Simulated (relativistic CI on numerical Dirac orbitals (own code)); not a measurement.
## Energy levels of Fr³⁰⁺

Calculated at this level of theory: Dirac-Coulomb-Breit CI, KLI orbitals optimised for each configuration, model QED, unscaled Slater integrals (own radial code, finite nucleus).

CI space (outside the closed core [Ar] 3d10): 4s²4p⁶4d¹⁰4f¹¹, 4s²4p⁶4d¹⁰4f¹⁰5s, 4s²4p⁶4d⁹4f¹², 4s²4p⁶4d¹⁰4f⁹5s², 4s²4p⁶4d¹⁰4f¹⁰5p, 4s²4p⁶4d⁸4f¹³, 4s²4p⁶4d¹⁰4f⁹5s5p, 4s²4p⁶4d¹⁰4f⁹5p², 4s²4p⁶4d¹⁰4f¹⁰5d, 4s²4p⁵4d¹⁰4f¹², 4s²4p⁶4d⁹4f¹⁰5s², 4s²4p⁶4d⁹4f¹¹5s, 4s4p⁶4d¹⁰4f¹², 4s²4p⁶4d¹⁰4f¹⁰6s, 4s²4p⁴4d¹⁰4f¹³, 4s²4p⁵4d⁹4f¹³, 4p⁶4d¹⁰4f¹³, 4s4p⁶4d⁹4f¹³, 4s4p⁶4d¹⁰4f¹¹5s, 4s4p⁵4d¹⁰4f¹³. Levels of other configurations are missing.

The lowest level is 4s²4p⁶4d¹⁰4f¹¹ ⁴I°15/2, with 87 % of that term; Hund's rules for 4s²4p⁶4d¹⁰4f¹¹ give ⁴I° with J = 15/2, in agreement.

```tsv
No.	Configuration	Term	J	E (cm⁻¹)	%	Next component (%)	Landé g
1	4s²4p⁶4d¹⁰4f¹¹	⁴I°	15/2	0.0	87	12 ²K°	1.179
2	4s²4p⁶4d¹⁰4f¹¹	²G°	9/2	32049.3	43	36 ⁴F°	1.142
3	4s²4p⁶4d¹⁰4f¹¹	²H°	11/2	40689.5	55	27 ⁴G°	1.112
4	4s²4p⁶4d¹⁰4f¹¹	²P°	3/2	49910.1	37	31 ²D°	1.242
5	4s²4p⁶4d¹⁰4f¹¹	⁴I°	13/2	58035.0	96	3 ²K°	1.097
6	4s²4p⁶4d¹⁰4f¹¹	²D°	5/2	81382.2	54	31 ⁴F°	1.131
7	4s²4p⁶4d¹⁰4f¹¹	²H°	9/2	85492.0	35	33 ⁴F°	1.002
8	4s²4p⁶4d¹⁰4f¹¹	⁴G°	11/2	94154.4	49	42 ⁴I°	1.123
9	4s²4p⁶4d¹⁰4f¹¹	⁴F°	7/2	94599.3	74	15 ²F°	1.205
10	4s²4p⁶4d¹⁰4f¹¹	⁴S°	3/2	101192.7	48	26 ⁴F°	1.278
11	4s²4p⁶4d¹⁰4f¹¹	²G°	7/2	101445.8	40	26 ⁴G°	1.023
12	4s²4p⁶4d¹⁰4f¹¹	²K°	15/2	108134.9	73	15 ²L°	1.060
13	4s²4p⁶4d¹⁰4f¹¹	⁴G°	9/2	114665.3	64	17 ⁴F°	1.163
14	4s²4p⁶4d¹⁰4f¹¹	²D°	5/2	125751.3	44	25 ⁴F°	1.165
15	4s²4p⁶4d¹⁰4f¹¹	²P°	1/2	128559.4	85	15 ⁴D°	0.560
16	4s²4p⁶4d¹⁰4f¹¹	²H°	11/2	134585.8	51	38 ⁴I°	1.049
17	4s²4p⁶4d¹⁰4f¹¹	²K°	13/2	135020.6	50	49 ²I°	1.000
18	4s²4p⁶4d¹⁰4f¹¹	⁴D°	3/2	141912.4	28	27 ²D°	0.974
19	4s²4p⁶4d¹⁰4f¹¹	⁴G°	5/2	145156.1	44	23 ²F°	0.847
20	4s²4p⁶4d¹⁰4f¹¹	⁴D°	7/2	146520.7	72	11 ²G°	1.312
21	4s²4p⁶4d¹⁰4f¹¹	²I°	11/2	146817.4	52	31 ²H°	1.015
22	4s²4p⁶4d¹⁰4f¹¹	⁴I°	9/2	148595.7	43	24 ⁴G°	0.971
23	4s²4p⁶4d¹⁰4f¹¹	²L°	17/2	151206.9	100		1.054
24	4s²4p⁶4d¹⁰4f¹¹	²G°	7/2	172754.6	46	43 ⁴G°	0.967
25	4s²4p⁶4d¹⁰4f¹¹	²D°	5/2	175145.1	44	34 ⁴F°	1.023
26	4s²4p⁶4d¹⁰4f¹¹	²H°	9/2	176960.8	78	21 ²G°	0.950
27	4s²4p⁶4d¹⁰4f¹¹	⁴D°	3/2	180631.1	27	26 ²P°	1.110
28	4s²4p⁶4d¹⁰4f¹¹	²I°	13/2	187136.2	51	46 ²K°	1.007
29	4s²4p⁶4d¹⁰4f¹¹	²D°	3/2	203886.9	41	23 ⁴D°	0.998
30	4s²4p⁶4d¹⁰4f¹¹	²L°	15/2	208287.8	85	15 ²K°	0.956
```

Energies count from the lowest computed level; ° marks odd parity.

The mean weight of the leading LS term, summed over parents, in these 30 levels is 57 %, and that of the leading jj configuration (from the same eigenvectors) 86 %, so jj coupling describes them better and the LS labels are nominal.

At this charge energies of transitions that change n are usually good to better than 1 %, and those within a shell (Δn = 0) to a few per cent. Terms inside the open d or f shell come out 10 to 20 % too wide with unscaled integrals.

LS names give the leading component of a level, which can be under half, so a name can repeat, a term be missing and a line seem to break the LS rules.

Run time: the run behind this took 16 s of wall time on one thread (processor not recorded).
